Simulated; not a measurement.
Starting geometry of a relaxation: H6NSi2 (charge -1), drawn as [SiH2-]N[SiH3].

```xyz
9

N      0.1141     1.0603    -0.2481
Si    -1.1362    -0.1704     0.1115
Si     1.6799     0.2057    -0.4047
H      0.1869     1.6721     0.5952
H     -0.7935    -0.8857     1.3507
H     -1.2295    -1.1256    -1.0034
H     -2.4359     0.4945     0.2853
H      1.9909    -0.5098     0.8427
H      1.6232    -0.7411    -1.5291
```
Charge -1, spin multiplicity 1.

Problem. Where does a relaxation with PBE0/def2-TZVPD, restricted as run take it?

Solution. After 18 energy evaluations the energy has fallen by 19.9 kcal/mol and the intended bonds are there. The end point (C1): minimum.

Final geometry:
```xyz
9

N      0.1806     0.8810    -0.0401
Si    -1.1101    -0.1829     0.1955
Si     1.9328     0.3985    -0.3156
H      0.0247     1.8622     0.1142
H     -0.9974    -1.0772     1.3967
H     -1.3356    -1.1160    -0.9545
H     -2.4086     0.5665     0.3834
H      2.0086    -0.7554     0.7133
H      1.7050    -0.5768    -1.4927
```

Another start of this set ends 16.4 kcal/mol lower at this level (bonds 6 H–Si, 2 N–Si; Cs). Bonds are judged by distance (1.2 times the sum of covalent radii, 1.32 for bridging hydrogen, 1.5 where pieces are held stiffly; atoms across a flat four-ring of two O, N, S or halogen bridges, and doubly bridged s-block atoms, are not joined).
